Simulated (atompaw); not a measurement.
Varying the PAW (atompaw) potential for Th (Z = 90)

Base potential:

Th, PAW, made with atompaw 4.2.0.5 (LDA (PW92), scalar-relativistic). Core [Xe] 4f14 5d10, reference 5f0 6s2 6p6 6d2 7s2 7p0. Waves: 6s (bound): rc 1.95 bohr; 7s (bound): rc 3.00 bohr; 6p (bound): rc 2.70 bohr; 7p (bound, empty): rc 2.80 bohr; 6d (bound): rc 3.00 bohr; 6d channel at 3.1 Ry: rc 3.00 bohr; 5f (bound, empty): rc 1.50 bohr; 5f channel at 1.25 Ry: rc 3.00 bohr. Local part: bessel scheme, radius 2.75 bohr. Core correction: smooth core density matched at 2.75 bohr. Augmentation charge: sinc compensation charge, radius 2.30 bohr; PAW radius 3.00 bohr; waves and projectors: custom rrkj vanderbiltortho.

Cutoffs, loose and tight: the cutoffs (Ry, on a coarse ladder) from which the occupation-weighted sum of valence levels, in a spherical-Bessel basis at the reference potential, stays within 10 and 1 mRy of its value at 400 Ry. They see the waves, projectors and local potential, not the compensation charge or the core. A dash means not determined.

For the base: The cutoffs count occupied waves only; the empty 5f level needs 55 Ry at the loose tolerance.

| change | outcome | cutoff, loose | cutoff, tight | bound ghosts |
| --- | --- | --- | --- | --- |
| base | generated | 12 Ry | 21 Ry | none |
| wave 6s (bound): rc 1.95 bohr becomes 6s (bound): rc 1.64 bohr | generated | 15 Ry | 35 Ry | none |
| wave 6s (bound): rc 1.95 bohr becomes 6s (bound): rc 1.86 bohr | generated | 12 Ry | 21 Ry | none |
| wave 6s (bound): rc 1.95 bohr becomes 6s (bound): rc 2.18 bohr | generated | 12 Ry | 21 Ry | none |
| wave 6s (bound): rc 1.95 bohr becomes 6s (bound): rc 2.38 bohr | generated | 12 Ry | 18 Ry | none |
| wave 6s (bound): rc 1.95 bohr becomes 6s (bound): rc 2.64 bohr | generated | 12 Ry | 18 Ry | none |
| wave 6s (bound): rc 1.95 bohr becomes 6s (bound): rc 2.84 bohr | generated | 12 Ry | 18 Ry | none |

Run times: 7 timed runs behind this needed 13 to 14 s of wall time each (median 14 s), on one thread (processor not recorded).
